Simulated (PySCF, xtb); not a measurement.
# Isomers of CH3FSi2 in order of energy

5 gas-phase structures of CH3FSi2, found in a search over its isomers (lower ones may exist). Each was relaxed with GFN2-xTB; where two conformers were screened, the lower at r2SCAN-D4/def2-SVP is listed:

A. a singlet given by its coordinates
B. `F[Si]C=[SiH2]`, a singlet
C. `F[SiH]1C[Si]1`, a singlet
D. `F[SiH2]C=[Si]`, a singlet
E. `C=[SiH][Si]F`, a singlet

A (Å):

```xyz
7

C    -3.1280   -0.1134   -0.0196
F    -2.4282   -0.7113   -2.5792
Si   -1.6922    0.0143   -1.2786
Si    0.2431    0.4484   -2.1957
H    -2.8441    0.3294    0.9355
H    -3.4094   -1.1523    0.1666
H    -4.0210    0.4062   -0.3737
```

Close contacts (Å): C1–Si3 1.91, F2–Si3 1.66, Si3–Si4 2.19, C1–H5 1.09, C1–H6 1.09, C1–H7 1.09.

Q: Make a reasoned guess at their ranking by r2SCAN-D4/def2-SVP single-point energy.

A: Calculated order at r2SCAN-D4/def2-SVP: D (0.0), B (33.7), C (67.5), A (85.9), E (106.5) kJ/mol.

Energies above the lowest of each column, in kJ/mol; the last columns are at PBE0-D3(BJ)/def2-SVP geometries and were run for some of them only (a dash: not run or not comparable):

| structure | GFN2-xTB | HF/STO-3G | r2SCAN-D4/def2-SVP | PBE0-D3(BJ)/def2-SVP | CCSD(T)/def2-SVP + ΔMP2/def2-TZVPP |
| --- | --- | --- | --- | --- | --- |
| D | 0.0 | 0.0 | 0.0 | 0.0 | 0.0 |
| B | 56.7 | 54.3 | 33.7 | 40.4 | 39.7 |
| C | 55.3 | 26.2 | 67.5 | – | – |
| A | 37.6 | 125.3 | 85.9 | – | – |
| E | 72.4 | 105.7 | 106.5 | – | – |

Every level run on D puts it lowest or level with the lowest. Some further structures that were screened fall inside this span and aren't listed. Flexible structures stand in one conformer each, not always the lowest. Frequencies (GFN2-xTB) were run for B alone. ΔMP2 is the change of the MP2 energy from the smaller to the larger basis.

Over these structures GFN2-xTB departs from r2SCAN-D4/def2-SVP by 21.5 kJ/mol on average once a common shift is removed. The r2SCAN-D4/def2-SVP energy: about 7.2 s on a shared host (PySCF 2.14.0).

Hardware for the timed runs behind this: 2 threads of Arm Neoverse V2. The machines were shared with other jobs.
